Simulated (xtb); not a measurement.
mesitylene (C$_{9}$H$_{12}$), singlet, geometry from GFN2-xTB; GFN2-xTB in xtb.

A correct input:

xtb was given this input:
```
$ xtb mol.xyz --gfn 2 --chrg 0 --uhf 0 --json

# file mol.xyz
21

C     -2.43977067    -1.55518866    -0.09872202
C     -1.17708094    -0.74857989    -0.03460150
C     -1.22028180     0.63706331    -0.09221986
C     -0.05733351     1.39342561    -0.05578182
C     -0.12133910     2.89132726    -0.09203453
C      1.16335745     0.74088573     0.04109994
C      1.23408869    -0.64376726     0.10028694
C      2.56139362    -1.33719340     0.18111157
C      0.05665165    -1.37684850     0.06069939
H     -2.33594721    -2.48355683     0.45850631
H     -3.28028452    -0.99393173     0.30309087
H     -2.66752655    -1.80829222    -1.13496674
H     -2.17658974     1.13653249    -0.16531012
H     -0.21466574     3.28448071     0.92109888
H     -0.98249537     3.22945622    -0.66408556
H      0.78140926     3.30815393    -0.53277160
H      2.07519379     1.32131061     0.07255664
H      3.29708597    -0.71106919     0.68081977
H      2.47529639    -2.27892706     0.71853165
H      2.92943154    -1.55453573    -0.82240369
H      0.10097980    -2.45636624     0.10590487
```

It converges to -25.39163 Eh.

Edit:
```diff
-$ xtb mol.xyz --gfn 2 --chrg 0 --uhf 0 --json
+$ xtb mol.xyz --gfn 2 --json
+# file .CHRG
+1
+
```

### Question
What does the program do after this edit?

### Answer
A .CHRG file left from another job sets the charge, as no --chrg was typed. The run ends without an error, but with the wrong result: -24.91342 Eh against -25.39163 Eh for the correct input (300.1 kcal/mol). Signs: gap 4.57 eV in place of 4.70 eV; gradient norm 0.055 Eh/bohr in place of 0.000 Eh/bohr.

Edit:
```diff
-$ xtb mol.xyz --gfn 2 --chrg 0 --uhf 0 --json
+$ xtb mol.xyz --gfn 2 --chrg 1 --uhf 0 --json
```

### Question
What happens when this is run?

### Answer
The charge was typed as 1. The run ends without an error, but with the wrong result: -24.91342 Eh against -25.39163 Eh for the correct input (300.1 kcal/mol). Signs: gap 4.57 eV in place of 4.70 eV; gradient norm 0.055 Eh/bohr in place of 0.000 Eh/bohr.

Edit:
```diff
-$ xtb mol.xyz --gfn 2 --chrg 0 --uhf 0 --json
+$ xtb mol.xyz --gfn 2 --chrg 0 --uhf 1 --json
```

### Question
What does the program do after this edit?

### Answer
--uhf was given the multiplicity, not the number of unpaired electrons. The program accepts it and gives the same energy as the correct input, -25.39163 Eh, so here the slip does no harm.

Edit:
```diff
-H      0.78140926     3.30815393    -0.53277160
+H     0.01407315    2.95385126   -0.15814509
```

### Question
What does the program do after this edit?

### Answer
Atom 16 was placed far too close to atom 5. The run ends without an error, but with the wrong result: -13.92853 Eh against -25.39163 Eh for the correct input (11.46 Eh). Signs: gap 4.49 eV in place of 4.70 eV; gradient norm 74.874 Eh/bohr in place of 0.000 Eh/bohr.
